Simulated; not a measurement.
## Cost against result

Saddle point of C$_{2}$H$_{7}$BO, closed shell (CH₅B ([BH2][CH3]) + CH₂O ([CH2][O]) → C₂H₇BO ([BH2][O][CH2][CH3]); bonds formed: C2–C6; dative contacts that become bonds: B1–O5; bonds broken: B1–C2), PBE0-D4/def2-TZVP structure:

B1  (0.045, -0.760, -0.586)
C2  (0.700, 0.769, -0.344)
H3  (-0.359, -0.757, -1.714)
H4  (0.754, -1.646, -0.199)
O5  (-1.447, -1.003, 0.180)
C6  (-0.922, -0.188, 0.969)
H7  (0.098, 1.586, -0.743)
H8  (1.102, 1.058, 0.629)
H9  (1.566, 0.645, -1.003)
H10  (-1.323, 0.826, 1.076)
H11  (-0.213, -0.530, 1.736)
(Å)

Barriers are electronic and count from the start structure reached by relaxing down the imaginary mode.

Program: an electronic-structure code. Basis: as named in each row. Cores are frozen in the correlated methods. B3LYP uses VWN-RPA correlation. Extrapolation: Hartree–Fock as exp(−7.88 √X), correlation as X^−2.97.

Times are rough, for one single point on 4 threads of a shared host (Arm Neoverse V1).

The estimate by CCSD(T) at an estimated basis limit (MP2 extrapolated from triple and quadruple zeta, plus CCSD(T) − MP2 in triple zeta) is 0.998 eV.

| method | basis | time (s) | barrier (eV) | method less estimate |
| --- | --- | --- | --- | --- |
| HF | STO-3G | under 1 | 1.801 | 0.803 |
| PBE-D4 | STO-3G | under 1 | 1.284 | 0.286 |
| SPW92 | def2-SVP | under 1 | 0.773 | -0.225 |
| B3LYP-D4 | 6-31G | under 1 | 1.234 | 0.236 |
| PBE-D4 | def2-SVP | under 1 | 0.848 | -0.150 |
| PBE0-D4 | def2-SVP | under 1 | 0.907 | -0.091 |
| SPW92 | def2-TZVPP | under 1 | 0.708 | -0.291 |
| BLYP-D4 | def2-TZVPP | 1 | 0.944 | -0.054 |
| PBE-D4 | def2-TZVPP | 2 | 0.780 | -0.218 |
| B3LYP-D4 | def2-TZVPP | 2 | 0.981 | -0.017 |
| PBE0-D4 | def2-TZVPP | 2 | 0.833 | -0.166 |
| BHLYP-D4 | def2-TZVPP | 2 | 1.070 | 0.072 |
| CAM-B3LYP-D4 | def2-TZVPP | 2 | 1.031 | 0.033 |
| CCSD(T) | def2-SVP | 3 | 1.175 | 0.177 |
| r2SCAN0-D4 | def2-TZVPP | 3 | 0.849 | -0.149 |
| wB97M-V | def2-SVP | 3 | 0.992 | -0.006 |
| r2SCAN-D4 | def2-TZVPP | 3 | 0.806 | -0.192 |
| B2PLYP | def2-TZVPP | 4 | 0.997 | -0.001 |
| PBE-QIDH | def2-TZVPP | 4 | 0.895 | -0.103 |
| RPA on PBE | def2-TZVPP | 4 | 0.951 | -0.047 |
| wB97X-V | def2-TZVPP | 6 | 0.946 | -0.052 |
| wB97M-V | def2-TZVPP | 6 | 0.921 | -0.077 |
| B97M-V | def2-TZVPP | 7 | 0.936 | -0.062 |
| MP2 | def2-QZVPP | 17 | 0.939 | -0.059 |
| CCSD(T) | def2-TZVPP | 70 | 1.008 | 0.010 |

All methods are single points on the PBE0-D4 structures.

T1 diagnostic: at most 0.016.

Labels in which every atom is bracketed show which atoms are joined, not bond orders.
